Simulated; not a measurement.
`F[Si](F)(F)[GeH3]` + `C1=CN1` → `[GeH3][N]1C=C1` + `F[SiH](F)F` at 500 K and 1 bar (cleavage of the Ge–Si bond).

Calculated with an electronic-structure code (gas phase, PBE0-D4/def2-TZVP geometries, no zero-point term in ΔE). CCSD(T)/CBS is the MP2 limit (def2-TZVPP, def2-QZVPP) plus CCSD(T) − MP2 in def2-TZVPP, frozen cores. For Ge outer-core shells are correlated without core-valence functions, which leaves a few kJ/mol of doubt a bond. Scalar relativity is left out up to krypton.

```csv
species,CCSD(T)/CBS energy (Eh),H − E (kJ/mol),S (J/(mol·K))
`F[Si](F)(F)[GeH3]`,-2666.58098,133.3,417.5
`C1=CN1`,-132.46664,139.6,280.9
`[GeH3][N]1C=C1`,-2209.77329,188.0,379.6
`F[SiH](F)F`,-589.26725,75.7,315.5
```

H − E and S are ideal-gas, rigid-rotor, harmonic terms from PBE0-D4/def2-TZVP. 1 Eh = 2625.50 kJ/mol, R = 8.31446 J/(mol·K).

Question: By hand: ΔE, ΔH, ΔS and ΔG.

Answer: ΔE = (-2209.77329) + (-589.26725) − (-2666.58098) − (-132.46664) = 0.00708 Eh = 18.6 kJ/mol. Δ(H − E) = 188.0 + 75.7 − 133.3 − 139.6 = -9.2, so ΔH = 9.4 kJ/mol. ΔS = 379.6 + 315.5 − 417.5 − 280.9 = -3.3 J/(mol·K). ΔG = 9.4 − 500 × (-3.3)/1000 = 11.1 kJ/mol.

Question: By hand: the equilibrium constant, and the temperature at which ΔG would vanish if ΔH and ΔS stayed fixed.

Answer: log₁₀ K = −ΔG/(RT ln 10) = -1.2. ΔH and −TΔS have one sign here, so there is no such temperature. One of them is within its doubt of zero, so this could turn.

The number of gas molecules stays the same, so ΔS is small and ΔH decides. A doubt of 5 kJ/mol in ΔE shifts log₁₀ K by 0.5 here. These are equilibria of isolated gas molecules and say nothing of rates. Largest T1 diagnostic: 0.013 (customary marks: 0.02 for closed shells, 0.045 for open ones).

Wall-clock times of runs on species here (5 to 9 atoms): PBE0-D4/def2-TZVPP single point (4 runs), 0.85 to 3.1 s each; MP2/def2-QZVPP single point (4 runs), 4.4 to 24 s each; PBE0-D4/def2-TZVP relaxation (4 runs), 6 to 22 s each; CCSD(T)/def2-TZVPP single point (4 runs), 6.5 s to 3 min each; PBE0-D4/def2-TZVP vibrational analysis (4 runs), 23 s to 2.4 min each. They ran on 2 to 4 threads of Arm Neoverse V1 or Arm Neoverse V2 (where recorded). Some hosts were shared, so the times are rough. The program was a development build.
